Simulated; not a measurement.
Relaxation of CH3AsFNO (8 atoms, charge 0, multiplicity 1), to a largest force component of 0.02 eV/Å in at most 50 steps.

Level of theory: RKS PBE-D4/def2-SVP.

```xyz
8
Properties=species:S:1:pos:R:3:forces:R:3
N -0.152 0.682 1.378 -2.05 2.69 0.10
C 0.501 -0.258 0.907 0.15 0.48 -1.61
F 1.119 -1.079 1.754 1.02 -1.49 -1.00
O 0.685 -0.471 -0.468 0.28 -0.76 2.49
As -0.240 0.590 -1.745 0.51 0.34 0.92
H -0.280 0.912 2.392 0.51 -0.89 -0.98
H 0.059 -0.429 -2.869 -0.06 -0.18 0.16
H -1.602 -0.004 -1.404 -0.36 -0.20 -0.09
```

Problem. Where does it end, and by what steps?

Solution. It converged. After 9 steps the energy has fallen by 0.598 eV; N1 moved furthest, 0.20 Å.

```json
{"step": "0", "energy less start (eV)": "0.0000", "largest force component (eV/Å)": "2.692", "accepted": "yes"}
{"step": "1", "energy less start (eV)": "-0.4308", "largest force component (eV/Å)": "1.806", "accepted": "yes"}
{"step": "2", "energy less start (eV)": "-0.5352", "largest force component (eV/Å)": "0.953", "accepted": "yes"}
{"step": "3", "energy less start (eV)": "-0.5176", "largest force component (eV/Å)": "1.238", "accepted": "no"}
{"step": "4", "energy less start (eV)": "-0.5850", "largest force component (eV/Å)": "0.356", "accepted": "yes"}
{"step": "5", "energy less start (eV)": "-0.5941", "largest force component (eV/Å)": "0.214", "accepted": "yes"}
{"step": "6", "energy less start (eV)": "-0.5971", "largest force component (eV/Å)": "0.104", "accepted": "yes"}
{"step": "7", "energy less start (eV)": "-0.5966", "largest force component (eV/Å)": "0.114", "accepted": "no"}
{"step": "8", "energy less start (eV)": "-0.5977", "largest force component (eV/Å)": "0.060", "accepted": "yes"}
{"step": "9", "energy less start (eV)": "-0.5978", "largest force component (eV/Å)": "0.009", "accepted": "yes"}
```

```xyz
8
Properties=species:S:1:pos:R:3
N -0.276 0.706 1.225
C 0.489 -0.240 0.856
F 1.206 -1.030 1.676
O 0.690 -0.593 -0.403
As -0.171 0.608 -1.589
H -0.291 0.836 2.243
H 0.043 -0.420 -2.728
H -1.599 0.076 -1.336
```

Whether the end is a true minimum wasn't checked by a vibrational analysis.

The run took 43 s on 2 threads of Arm Neoverse N1, on a shared host.
